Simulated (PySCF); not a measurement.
SMILES C[Si]([N]C)(C)N(C)C, doublet, GFN2-xTB optimised geometry.

```
23

C     -0.97    -0.83    -2.59
N     -1.02    -0.94    -1.19
Si    -0.37     0.05     0.00
C     -0.91     1.88     0.00
C      1.56     0.05     0.00
N     -0.96    -0.67     1.48
C     -0.89     0.01     2.74
C     -1.07    -2.09     1.59
H     -1.55    -1.64    -3.04
H     -1.37     0.13    -2.94
H      0.06    -0.89    -2.97
H     -0.83     2.29    -1.00
H     -0.31     2.50     0.65
H     -1.95     1.98     0.30
H      1.95     0.58    -0.86
H      1.93    -0.97    -0.04
H      1.95     0.52     0.89
H      0.01    -0.27     3.30
H     -0.89     1.08     2.58
H     -1.76    -0.26     3.35
H     -0.15    -2.54     2.00
H     -1.89    -2.36     2.26
H     -1.25    -2.50     0.61
```

Density from unrestricted PBE0/def2-SVP in PySCF at that geometry.

Minimum of the electron density along straight lines between bonded atoms, close to the bond critical point (lines longer than 1.1 times the sum of covalent radii, or with two minima, are not listed):

| bond | length / Å | ρ at the minimum / e bohr⁻³ | ∇²ρ there / e bohr⁻⁵ | position (fraction from the first atom) |
|---|---|---|---|---|
| C1–N2 | 1.406 | 0.292 | -0.89 | 0.37 |
| N2–Si3 | 1.683 | 0.133 | 0.85 | 0.60 |
| Si3–C4 | 1.913 | 0.109 | 0.30 | 0.38 |
| Si3–C5 | 1.929 | 0.106 | 0.29 | 0.38 |
| Si3–N6 | 1.747 | 0.119 | 0.67 | 0.40 |
| N6–C7 | 1.431 | 0.280 | -0.82 | 0.61 |
| N6–C8 | 1.432 | 0.277 | -0.81 | 0.62 |
| C1–H9 | 1.094 | 0.279 | -1.04 | 0.63 |
| C1–H10 | 1.097 | 0.271 | -0.98 | 0.63 |
| C1–H11 | 1.098 | 0.269 | -0.97 | 0.63 |
| C4–H12 | 1.085 | 0.271 | -0.96 | 0.62 |
| C4–H13 | 1.085 | 0.271 | -0.97 | 0.62 |
| C4–H14 | 1.085 | 0.272 | -0.98 | 0.63 |
| C5–H15 | 1.085 | 0.271 | -0.96 | 0.62 |
| C5–H16 | 1.085 | 0.272 | -0.97 | 0.62 |
| C5–H17 | 1.086 | 0.271 | -0.96 | 0.62 |
| C7–H18 | 1.099 | 0.273 | -0.98 | 0.62 |
| C7–H19 | 1.086 | 0.281 | -1.06 | 0.63 |
| C7–H20 | 1.095 | 0.276 | -1.01 | 0.63 |
| C8–H21 | 1.097 | 0.273 | -0.98 | 0.62 |
| C8–H22 | 1.094 | 0.276 | -1.01 | 0.62 |
| C8–H23 | 1.086 | 0.284 | -1.10 | 0.64 |
